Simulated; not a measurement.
Exchange energies: the exact (Fock) value of the Kohn-Sham orbitals and density-functional approximations, as 100 (|E| - |E exact|)/|E exact|, negative where the magnitude is too small. Species: Zr4+ [Kr]; Rg [Rn] 5f14 6d10 7s1; Lu35+ [Kr]. All-electron calculation, non-relativistic Kohn-Sham, exchange-only LDA, spin-polarised, spherical densities, point nucleus. Program: a radial shooting solver on a logarithmic mesh with Libxc functionals. Every spin shell is full or empty, so the densities are truly spherical. Functionals are evaluated on that one density, not self-consistently.

functional	Zr4+	Rg	Lu35+
exact (hartree)	-109.327	-586.687	-227.807
LDA	-5.37	-3.29	-4.85
B88	+0.03	+0.03	+0.05
PBE	-0.45	-0.35	-0.43
PBEsol	-2.48	-1.59	-2.24
revPBE	-0.28	-0.28	-0.26
SOGGA	-2.50	-1.60	-2.26
APBE	+0.36	+0.16	+0.30
SCAN	+0.23	-0.05	+0.14
r2SCAN	-0.06	-0.27	-0.16
Tao-Mo	-0.74	-0.84	-0.83
MVS	+0.03	0.00	-0.02

Timing: 3 timed runs behind this took 0.25 to 0.55 s of wall time each, on one thread (processor not recorded).
